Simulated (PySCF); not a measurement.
# The 28-electron isoelectronic series, spin-free X2C

All values are computed (PySCF 2.14, energy differences of UHF-based or UKS calculations, no spin-orbit coupling). Each ion has its own even-tempered basis scaled to its charge (16s13p7d4f3g for the first); frozen: [Ne]. Ionisation energies in eV.

```
  ion   configuration      UHF      LDA      PBE     PBE0   r2SCAN  MP2 (outer shells)  NIST (with spin-orbit, Breit and QED)
Sg⁷⁸⁺  [Ar] 3d10 (1S)  10834.1  10827.2  10826.7  10829.1  10830.4             10835.8                        10680 ± 120 (t)
Bh⁷⁹⁺  [Ar] 3d10 (1S)  11098.7  11091.7  11091.1  11093.6  11094.9             11100.4                        10930 ± 140 (t)
Hs⁸⁰⁺  [Ar] 3d10 (1S)  11366.6  11359.5  11358.9  11361.5  11362.8             11368.3                        11200 ± 150 (t)
Mt⁸¹⁺  [Ar] 3d10 (1S)  11637.9  11630.6  11630.1  11632.7  11634.0             11639.6                        11460 ± 160 (t)
```

Each ion has its own basis, which adds noise of up to about 0.1 % along the series.

NIST values marked (s) are semi-empirical, (t) theoretical. Open shells are high-spin determinants of the terms that Hund's rules give.

Spin-orbit coupling of the open shells is absent from the calculated values and included in NIST's; it grows fast with Z.
